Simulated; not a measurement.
C2H5BO2 can be A, `BC(=O)CO`, or B, `C=COBO`.

Calculated with an electronic-structure code (gas phase, PBE0-D4/def2-TZVP geometries, no zero-point term in ΔE). CCSD(T)/CBS adds triple-zeta CCSD(T) − MP2 to the extrapolated MP2 energy (def2 sets, frozen cores). Functionals use def2-TZVPP. B3LYP here is the variant with VWN-RPA as its local correlation; programs differ in this. One conformer a species, not always the lowest. Close contacts that the SMILES don't draw, and that count in the energies: O···B 1.73 Å in `BC(=O)CO`.

(1) Which is lower in electronic energy at CCSD(T)/CBS, and by how much? (Best estimate.)

(2) Give E(B) − E(A) in kJ/mol with CCSD(T)/def2-TZVPP, HF/def2-TZVPP, LDA (SPW92), PBE-D4, B3LYP, CCSD/def2-TZVPP, CCSD(T)/def2-SVP. (Best estimate.)

(3) Does the order hold for the free energy at 298.15 K (harmonic terms from PBE0-D4)? (Estimate.)

Largest T1 diagnostic: 0.014.

## Answers

(1) The calculation gave: B, by 307.2 kJ/mol.

(2) The program gave: CCSD(T)/def2-TZVPP -302.1, HF/def2-TZVPP -327.4, LDA (SPW92) -288.8, PBE-D4 -281.9, B3LYP -308.1, CCSD/def2-TZVPP -306.1, CCSD(T)/def2-SVP -302.7. None reverses the order clearly.

(3) The calculation gave: Yes: G(B) − G(A) = -303.2 kJ/mol, for one conformer each.

From r2SCAN to r2SCAN0 (25 % exact exchange), in def2-TZVPP and without D4, E(B) − E(A) moves by −6.3 kJ/mol. In def2-TZVPP, CCSD(T) changes the Hartree–Fock value by +25.3 kJ/mol (the triples alone add +4.0 kJ/mol) and MP2 changes it by +20.5 kJ/mol.

Wall times of runs on species here (10 atoms): PBE-D4/def2-TZVPP single point (2 runs), 3.1 to 3.6 s each; CCSD(T)/def2-SVP single point (2 runs), 6 to 7.5 s each; PBE0-D4/def2-TZVP relaxation (2 runs), 33 to 45 s each; CCSD(T)/def2-TZVPP single point (2 runs), 2.7 to 3.3 min each. They ran on 2 threads of Arm Neoverse V1 or Arm Neoverse V2. The hosts were shared, and the program was a development build.
